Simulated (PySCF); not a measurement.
Compound: WCpBr(CO)3, C₈H₅BrO₃W (singlet state).
Bonds: W1–C2, W1–C3, W1–C4, W1–C5, W1–C6, W1–Br12, W1–C13, W1–C15, W1–C17, C2–C3, C2–C6, C3–C4, C4–C5, C5–C6, C13–O14, C15–O16, C17–O18. Hydrogens: H7 on C2; H8 on C3; H9 on C4; H10 on C5; H11 on C6.

Definitions: NICS(0) = −σiso at the ring centroid; NICS(1) = −σiso and NICS(1)zz = −σzz at ±1 Å along the ring normal z. Level: GIAO KT2/pcSseg-1 (def2-TZVP on W) (PySCF, non-relativistic apart from core potentials, gas phase) on the PBE0-D3(BJ)/def2-SVP geometry, one conformer. Atoms past krypton carry core potentials. Spin–orbit coupling is left out although an atom past zinc is present.

Ring bond lengths (Å): C2–C3 1.427, C3–C4 1.418, C4–C5 1.420, C5–C6 1.427, C6–C2 1.433.

Task: Give the NICS values of each ring in ppm.

Result: 
| ring | type | NICS(0) | NICS(1), two faces | NICS(1)zz, two faces | rms pucker (Å) | centre to ring atoms, mean (Å) |
| --- | --- | --- | --- | --- | --- | --- |
| C2–C3–C4–C5–C6 | 5-membered carbocycle | -22.3 | -40.2 / -11.2 | -32.5 / -28.5 | 0.00 | 1.21 |

Task: What do they say, and how far can they be read as aromaticity?

Result: 
- C2–C3–C4–C5–C6: mean NICS(1)zz -30.5 ppm, shielded. C2, C3, C4, C5, C6 have four or more neighbours, and the NICS criterion for π rings isn't applied. The two faces differ by 4.0 ppm, so no symmetry operation interchanges them.

Task: What field does 9.4 T along the ring normal induce along that normal at the second NICS(1) probe listed for ring C2–C3–C4–C5–C6, 1 Å off the ring?

Result: NICSzz × B0 = -28.5 ppm × 9.4 T = -268 μT, against the applied field.

Task: How do the values depend on the level or the medium?

Result: 
| level | NICS(0), C2–C3–C4–C5–C6 | mean NICS(1)zz, C2–C3–C4–C5–C6 |
| --- | --- | --- |
| KT2/pcSseg-1 (def2-TZVP on W), gas | -22.3 | -30.5 |
| PBE0/pcSseg-1 (def2-TZVP on W), gas | -22.3 | -30.1 |

The geometry is the same throughout.

Wall time of the runs with 18 atoms in the input: KT2/pcSseg-1 W:def2-TZVP NMR shielding, 53 s; PBE0/pcSseg-1 W:def2-TZVP NMR shielding, 60 s. They ran on 2 threads of Intel Xeon 6975P-C. The times give a sense of scale, and aren't a controlled comparison. The hosts were shared, so the times are rough.
